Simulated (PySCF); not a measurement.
Geometry (Å), atoms numbered from 1 in this order:
```xyz
10

Cu    0.3140   -0.7355    0.3670
N     0.3378   -0.7800    2.3293
H    -0.5971   -0.6924    2.7308
H     0.9025   -0.0287    2.7291
H     0.7267   -1.6566    2.6811
S     0.3143   -0.7646   -1.7698
C    -0.3607    0.8828   -2.1807
H    -1.3867    1.0232   -1.8068
H    -0.3920    0.9718   -3.2773
H     0.2658    1.7034   -1.7985
```

Geometry: PBE0-D3(BJ)/def2-SVP; GIAO absolute shieldings from PySCF 2.14.0 with density-fitted response routines, gas phase, non-relativistic, averaged over equivalent atoms.

At PBE/pcSseg-1 (pcSseg-2 on Cu) (161 basis functions, 61 s wall time on 1 thread of an Intel Xeon, shared host):
```tsv
atoms	σ (ppm)
Cu1	800.8
N2	252.3
H8/H9/H10	29.31
H3/H4/H5	29.60
S6	688.2
C7	166.8
```

Q: What do these become at B3LYP/pcSseg-1 (pcSseg-2 on Cu)?

A: 
```csv
atoms,σ at B3LYP/pcSseg-1 (pcSseg-2 on Cu),change
Cu1,943.8,+143.0
N2,254.9,+2.6
H8/H9/H10,29.55,+0.24
H3/H4/H5,29.82,+0.22
S6,705.1,+16.9
C7,166.1,-0.7
```

The largest change is at Cu1 (Cu bonded to N, S). Cost: 161 basis functions, 36 s wall time on 1 thread of an Intel Xeon, shared host.
